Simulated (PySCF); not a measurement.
# Predicted spectroscopic data

Computed data (PySCF): J couplings at B3LYP/pcJ-1 (spin–dipole term left out of most H,H and C,H couplings), coordinates at the GFN2-xTB level, shielding tensors at PBE0/pcSseg-1 (GIAO). Gas phase, no relativistic terms, one computed conformer, fast rotation and ring inversion assumed for equivalent nuclei.

δ = σ(ref) − σ, references computed at the same level: 1H (σref 31.72), 13C (σref 186.93) against TMS. Multiplet labels drop J under 1 Hz and among equivalent protons, and merge close values. Unscaled 3J(H,H) run several per cent high. Where no couplings were computed, multiplicities follow the n + 1 count of equivalent neighbours, and m marks all less simple cases (inequivalent or close neighbours, rings, F or P nearby). One-bond C–F couplings are unscaled and too large by tens of Hz. Shifts are as computed. Against solution values, carbons near 30 ppm lie about +3 ppm off and those near 130 ppm about +5 ppm. Of 1211 compounds with measured shifts, 218 miss one by over three times the rms of a fit or turn the order of signals round; such compounds aren't used in these exercises.

**1.** SMILES C#CCC(F)=C=O, C₅H₃FO. 1H NMR (600 MHz, computed): δ 3.51 (dd, J = 22.8, 3.6 Hz, 2H), 1.72 (t, J = 3.6 Hz, 1H). 13C{1H} NMR (computed): δ 252.8 (d, J = 58.1 Hz), 122.7 (d, J = 268.2 Hz), 85.5 (d, J = 4.5 Hz), 78.4, 23.2 (d, J = 30.4 Hz).

**2.** `CC#Cc1c(C)cccc1C#N`, C₁₁H₉N. 1H NMR (600 MHz, computed): δ 7.74 (d, 1H), 7.62 (m, 1H), 7.47 (m, 1H), 2.56 (s, 3H), 2.47 (s, 3H). 13C{1H} NMR (computed): δ 148.0, 137.4, 137.1, 133.8, 132.3, 123.8, 121.3, 112.8, 82.6, 24.6, 6.1.

Wall time of the runs: B3LYP/pcJ-1 indirect spin-spin coupling (10 atoms), 40 s; PBE0/pcSseg-1 NMR shielding (2 runs, 10 to 21 atoms), 25 to 83 s each. They ran on one thread of Arm Neoverse N1 or Arm Neoverse V1. The times give a sense of scale, and aren't a controlled comparison. The hosts were shared, so the times are rough.
